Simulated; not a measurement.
Po2+, 82 electrons, occupied as [Hg] 6p2. All-electron calculation, Dirac Kohn-Sham, RPBE, spin-unpolarised, spherical densities, point nucleus; open shells fill j = l - 1/2 first. Program: a radial shooting solver on a logarithmic mesh with Libxc functionals.

Normalised radial functions P(r) = r R(r) (large component), r in bohr:

r	5d5/2	6p1/2
0.001562	0.0000	0.0076
0.002151	0.0001	0.0107
0.002962	0.0002	0.0152
0.004079	0.0004	0.0217
0.005618	0.0011	0.0314
0.007737	0.0026	0.0450
0.01065	0.0061	0.0635
0.01467	0.0141	0.0861
0.02021	0.0310	0.1087
0.02783	0.0646	0.1211
0.03832	0.1247	0.1053
0.05277	0.2158	0.0430
0.07267	0.3192	-0.0632
0.09928	0.3687	-0.1564
0.1367	0.2614	-0.1409
0.1883	-0.0600	0.0351
0.2593	-0.4372	0.2250
0.3571	-0.5067	0.1633
0.4918	-0.0606	-0.1637
0.6772	0.6258	-0.3763
0.9326	1.0268	-0.1452
1.284	0.9163	0.3695
1.769	0.5357	0.7275
2.436	0.2072	0.6985
3.354	0.0483	0.4095
4.619	0.0060	0.1464
6.361	0.0003	0.0262
8.76	0.0000	0.0019
12.06	0.0000	0.0000

5d5/2: eigenvalue -48.892 eV, 2 radial nodes at r = 0.179, 0.506 bohr, <r> = 1.19 bohr, 90 % of the charge inside 1.77 bohr. 6p1/2: eigenvalue -22.790 eV, 4 radial nodes at r = 0.0607, 0.179, 0.425, 1.03 bohr, <r> = 2.32 bohr, 90 % of the charge inside 3.38 bohr.

Timing: the calculation behind this needed 0.21 s (wall time) on one thread of Arm Neoverse V2. The host was shared with other jobs.
